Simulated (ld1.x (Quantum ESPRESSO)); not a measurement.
# Pseudopotential generation for Cu: PAW, revPBE, scalar-relativistic.

The input file (ld1.x (Quantum ESPRESSO) 7.5):

```
&input
   title='Cu', zed=29., rel=1, dft='REVPBE', iswitch=3,
   config='[Ar] 3d10 4s0.5 4p0',
   nld=3, rlderiv=2.25, eminld=-3.0, emaxld=5.0, deld=0.02
 /
 &inputp
   pseudotype=3, lpaw=.true., tm=.true., lloc=-1, rcloc=1.65,
   nlcc=.true., new_core_ps=.true.,
   which_augfun='PSQ', rmatch_augfun=1.00,
   file_pseudopw='Cu.UPF', file_wfcaegen='ae.wfc', file_wfcncgen='nc.wfc', file_beta='beta', file_chi='chi', file_wfcusgen='us.wfc'
 /
6
4S  1  0   0.50   0.00  1.75  1.85  0.0
4S  1  0   0.00   1.20  1.75  1.85  0.0
4P  2  1   0.00   0.00  1.50  2.05  0.0
4P  2  1   0.00   0.85  1.50  2.05  0.0
3D  3  2  10.00   0.00  1.20  1.40  0.0
3D  3  2   0.00   0.50  1.20  1.40  0.0
 &test
   configts(1)='3d10 4s0.5 4p0'
 /
```

Command:

```bash
ld1.x < Cu.in > Cu.out
```

The program printed (shortened: banner, matrices, multipoles, cross overlaps and the repeated all-electron block are left out):

```
Program LD1 v.7.5
     --------------------------- All-electron run ----------------------------

     Cu
     scalar relativistic calculation

     atomic number is 29.00
     dft =REVPBE   lsd =0 sic =0 latt =0  beta=0.20 tr2=1.0E-14
     Exchange-correlation= REVPBE
                           (   1   4   4   4   0   0   0)
     mesh =1199 r(mesh) = 100.25372 a.u. xmin = -7.00 dx = 0.01250
     1 Ry =  13.60569312 eV, c = 137.03599908

     n l     nl                  e(Ry)          e(Ha)          e(eV)
     1 0     1S 1( 2.00)      -650.8958      -325.4479     -8855.8888
     2 0     2S 1( 2.00)       -78.3860       -39.1930     -1066.4959
     2 1     2P 1( 6.00)       -67.6777       -33.8389      -920.8021
     3 0     3S 1( 2.00)        -8.7298        -4.3649      -118.7744
     3 1     3P 1( 6.00)        -5.5989        -2.7995       -76.1770
     3 2     3D 1(10.00)        -0.6633        -0.3316        -9.0241
     4 0     4S 1( 0.50)        -0.5849        -0.2925        -7.9583
     4 1     4P 1( 0.00)        -0.2473        -0.1237        -3.3653

     final scf error:  7.1E-15 reached in  28 iterations

     Etot =   -3309.774621 Ry,   -1654.887311 Ha,  -45031.777805 eV

     Ekin =    3359.028943 Ry,    1679.514472 Ha,   45701.916996 eV
     Encl =   -7960.860176 Ry,   -3980.430088 Ha, -108313.020552 eV
     Eh   =    1427.298404 Ry,     713.649202 Ha,   19419.384079 eV
     Exc  =    -135.241793 Ry,     -67.620896 Ha,   -1840.058328 eV

     normalization and overlap integrals

     s(1S/1S) =  1.000000  <r> =   0.0521  <r2> =    0.0037  r(max) =   0.0341
     s(2S/2S) =  1.000000  <r> =   0.2351  <r2> =    0.0652  r(max) =   0.1960
     s(2P/2P) =  1.000000  <r> =   0.2064  <r2> =    0.0523  r(max) =   0.1585
     s(3S/3S) =  1.000000  <r> =   0.7122  <r2> =    0.5868  r(max) =   0.6112
     s(3P/3P) =  1.000000  <r> =   0.7500  <r2> =    0.6660  r(max) =   0.6189
     s(3D/3D) =  1.000000  <r> =   1.0301  <r2> =    1.4922  r(max) =   0.6036
     s(4S/4S) =  1.000000  <r> =   2.7650  <r2> =    8.9436  r(max) =   2.1874
     s(4P/4P) =  1.000000  <r> =   4.0907  <r2> =   19.8964  r(max) =   3.1431

     ------------------------ End of All-electron run ------------------------

     --------------------- Generating PAW atomic setup --------------------

      Generating local potential from pseudized AE potential:
      Matching radius rcloc =   1.6500

      Local pseudo, rcloc= 1.661 Estimated cut-off energy=     8.79 Ry

      Computing core charge for nlcc:

       r > 0.36 : true rho core
      Core charge pseudized with two Bessel functions
      Integrated core pseudo-charge :  13.67
      Wfc-us  4S rcutus= 1.836  Estimated cut-off energy=    12.45 Ry
      Wfc-us  4S rcutus= 1.836  Estimated cut-off energy=    14.98 Ry
      Wfc-us  4P rcutus= 2.029  Estimated cut-off energy=    17.09 Ry
      Wfc-us  4P rcutus= 2.029  Estimated cut-off energy=    18.47 Ry
      Wfc-us  3D rcutus= 1.395  Estimated cut-off energy=    59.57 Ry
      Wfc-us  3D rcutus= 1.395  Estimated cut-off energy=    80.21 Ry

     Required augmentation: PSQ   radius:    1.000000

     Q pseudized with Bessel functions
     Expected ecutrho=     399.3081 due to l1=  2   l2=  2

     Estimated PAW energy = -213.055884 Ryd

     ------------------- End of pseudopotential generation -------------------

     Computing logarithmic derivative in   2.25686
     Computing logarithmic derivative in   2.25686
     Computing the partial wave expansion
     R is outside the sphere for l=    0 j= 0.00
     R is outside the sphere for l=    0 j= 0.00
     R is outside the sphere for l=    1 j= 0.00
     R is outside the sphere for l=    1 j= 0.00
     R is outside the sphere for l=    2 j= 0.00
     R is outside the sphere for l=    2 j= 0.00

     ---------------------- Testing the pseudopotential ----------------------

     Cu
     scalar relativistic calculation

     atomic number is 29.00   valence charge is 11.00
     dft = SLA  PW   REVX PBC   lsd =0 sic =0 latt =0  beta=0.20 tr2=1.0E-14
     mesh =1199 r(mesh) = 100.25372 xmin = -7.00 dx = 0.01250

     n l     nl             e AE (Ry)        e PS (Ry)    De AE-PS (Ry)
     3 2     3D   1(10.00)       -0.66326       -0.66327        0.00002
     1 0     4S   1( 0.50)       -0.58493       -0.58494        0.00001
     2 1     4P   1( 0.00)       -0.24735       -0.24736        0.00001

     eps = 5.0E-16  iter =  6

     Etot =   -3309.774621 Ry,   -1654.887311 Ha,  -45031.777805 eV
     Etotps =  -213.055899 Ry,    -106.527950 Ha,   -2898.773182 eV

     Ekin =     187.593464 Ry,      93.796732 Ha,    2552.339104 eV
     Encl =    -362.743391 Ry,    -181.371696 Ha,   -4935.375262 eV
     Ehrt =      97.335798 Ry,      48.667899 Ha,    1324.321000 eV
     Ecxc =    -135.241770 Ry,     -67.620885 Ha,   -1840.058025 eV
     (Ecc =     -47.028191 Ry,     -23.514095 Ha,    -639.851132 eV)

     ---------------------- End of pseudopotential test ----------------------
```

Generation and configuration tests took about 2.5 s on one core of a shared server CPU.

Transferability test of the new file with ld1.x, input:

```
&input
   title='Cu', zed=29., rel=1, dft='REVPBE', iswitch=2,
   config='[Ar] 3d10 4s0.5 4p0'
 /
 &test
   file_pseudo='Cu.UPF', nconf=8,
   configts(1)='3d10 4s0.5 4p0',
   configts(2)='3d10 4s1 4p0',
   configts(3)='3d10 4s0 4p0',
   configts(4)='3d9 4s0 4p0',
   configts(5)='3d9 4s2 4p0',
   configts(6)='3d8 4s0 4p0',
   configts(7)='3d9 4s1 4p0',
   configts(8)='3d10 4s0 4p1'
 /
```

```bash
ld1.x < Cu.test.in > Cu.test.out
```

Pseudopotential blocks of its output, shortened (energy terms left out; the distinct warnings before each block abridged to one line each):

```
     ---------------------- Testing the pseudopotential ----------------------

     n l     nl             e AE (Ry)        e PS (Ry)    De AE-PS (Ry)
     3 2     3D   1(10.00)       -0.66326       -0.66327        0.00002
     1 0     4S   1( 0.50)       -0.58493       -0.58494        0.00001
     2 1     4P   1( 0.00)       -0.24735       -0.24736        0.00001

     eps = 5.0E-16  iter =  6

     Etot =   -3309.774621 Ry,   -1654.887311 Ha,  -45031.777805 eV
     Etotps =  -213.055899 Ry,    -106.527950 Ha,   -2898.773182 eV

     ---------------------- End of pseudopotential test ----------------------

          ---------------------- Testing the pseudopotential ----------------------

     n l     nl             e AE (Ry)        e PS (Ry)    De AE-PS (Ry)
     3 2     3D   1(10.00)       -0.36432       -0.36494        0.00062
     1 0     4S   1( 1.00)       -0.33129       -0.33101       -0.00028
     2 1     4P   1( 0.00)       -0.05016       -0.05015       -0.00000

     eps = 3.1E-15  iter =  9

     Etot =   -3310.002596 Ry,   -1655.001298 Ha,  -45034.879561 eV
     Etotps =  -213.283824 Ry,    -106.641912 Ha,   -2901.874262 eV
     dEtot_ae =      -0.227975 Ry
     dEtot_ps =      -0.227925 Ry,   Delta E=      -0.000050 Ry

     ---------------------- End of pseudopotential test ----------------------

          ---------------------- Testing the pseudopotential ----------------------

     n l     nl             e AE (Ry)        e PS (Ry)    De AE-PS (Ry)
     3 2     3D   1(10.00)       -0.99458       -0.99397       -0.00061
     1 0     4S   1( 0.00)       -0.86284       -0.86327        0.00042
     2 1     4P   1( 0.00)       -0.47822       -0.47856        0.00034

     eps = 3.0E-16  iter = 10

     Etot =   -3309.413713 Ry,   -1654.706857 Ha,  -45026.867398 eV
     Etotps =  -212.694845 Ry,    -106.347423 Ha,   -2893.860793 eV
     dEtot_ae =       0.360908 Ry
     dEtot_ps =       0.361054 Ry,   Delta E=      -0.000146 Ry

     ---------------------- End of pseudopotential test ----------------------

          ---------------------- Testing the pseudopotential ----------------------

     n l     nl             e AE (Ry)        e PS (Ry)    De AE-PS (Ry)
     3 2     3D   1( 9.00)       -2.16838       -2.18228        0.01390  !
     1 0     4S   1( 0.00)       -1.63083       -1.63166        0.00083
     2 1     4P   1( 0.00)       -1.12445       -1.12438       -0.00007

     eps = 5.4E-15  iter =  9

     Etot =   -3307.855172 Ry,   -1653.927586 Ha,  -45005.662360 eV
     Etotps =  -211.131533 Ry,    -105.565766 Ha,   -2872.590846 eV
     dEtot_ae =       1.919450 Ry
     dEtot_ps =       1.924366 Ry,   Delta E=      -0.004916 Ry

     ---------------------- End of pseudopotential test ----------------------

          Warning: n=2, l=1 expected 0 nodes, found 1
     ---------------------- Testing the pseudopotential ----------------------

     n l     nl             e AE (Ry)        e PS (Ry)    De AE-PS (Ry)
     3 2     3D   1( 9.00)       -0.69506       -0.70670        0.01164  !
     1 0     4S   1( 2.00)       -0.42152       -0.42038       -0.00114
     2 1     4P   1( 0.00)       -0.08403       -0.08403        0.00000

     eps = 7.4E-15  iter = 12

     Etot =   -3309.856411 Ry,   -1654.928205 Ha,  -45032.890609 eV
     Etotps =  -213.131877 Ry,    -106.565938 Ha,   -2899.806909 eV
     dEtot_ae =      -0.081790 Ry
     dEtot_ps =      -0.075978 Ry,   Delta E=      -0.005812 Ry

     ---------------------- End of pseudopotential test ----------------------

          Warning: n=3, l=2 expected 0 nodes, found 1
     ---------------------- Testing the pseudopotential ----------------------

     n l     nl             e AE (Ry)        e PS (Ry)    De AE-PS (Ry)
     3 2     3D   1( 8.00)       -3.58653       -3.64605        0.05952  !
     1 0     4S   1( 0.00)       -2.52731       -2.53539        0.00809  !
     2 1     4P   1( 0.00)       -1.91273       -1.91389        0.00116

     eps = 2.5E-15  iter = 10

     Etot =   -3304.996124 Ry,   -1652.498062 Ha,  -44966.763038 eV
     Etotps =  -208.238701 Ry,    -104.119351 Ha,   -2833.231867 eV
     dEtot_ae =       4.778497 Ry
     dEtot_ps =       4.817198 Ry,   Delta E=      -0.038701 Ry

     ---------------------- End of pseudopotential test ----------------------

          ---------------------- Testing the pseudopotential ----------------------

     n l     nl             e AE (Ry)        e PS (Ry)    De AE-PS (Ry)
     3 2     3D   1( 9.00)       -1.37910       -1.39107        0.01197  !
     1 0     4S   1( 1.00)       -0.98851       -0.98775       -0.00076
     2 1     4P   1( 0.00)       -0.55781       -0.55715       -0.00066

     eps = 7.8E-15  iter = 11

     Etot =   -3309.158159 Ry,   -1654.579079 Ha,  -45023.390401 eV
     Etotps =  -212.434586 Ry,    -106.217293 Ha,   -2890.319781 eV
     dEtot_ae =       0.616463 Ry
     dEtot_ps =       0.621313 Ry,   Delta E=      -0.004851 Ry

     ---------------------- End of pseudopotential test ----------------------

          ---------------------- Testing the pseudopotential ----------------------

     n l     nl             e AE (Ry)        e PS (Ry)    De AE-PS (Ry)
     3 2     3D   1(10.00)       -0.52159       -0.52161        0.00001
     1 0     4S   1( 0.00)       -0.43841       -0.43852        0.00011
     2 1     4P   1( 1.00)       -0.12198       -0.12200        0.00002

     eps = 5.7E-15  iter = 24

     Etot =   -3309.702273 Ry,   -1654.851136 Ha,  -45030.793453 eV
     Etotps =  -212.983529 Ry,    -106.491764 Ha,   -2897.788535 eV
     dEtot_ae =       0.072349 Ry
     dEtot_ps =       0.072370 Ry,   Delta E=      -0.000022 Ry

     ---------------------- End of pseudopotential test ----------------------
```
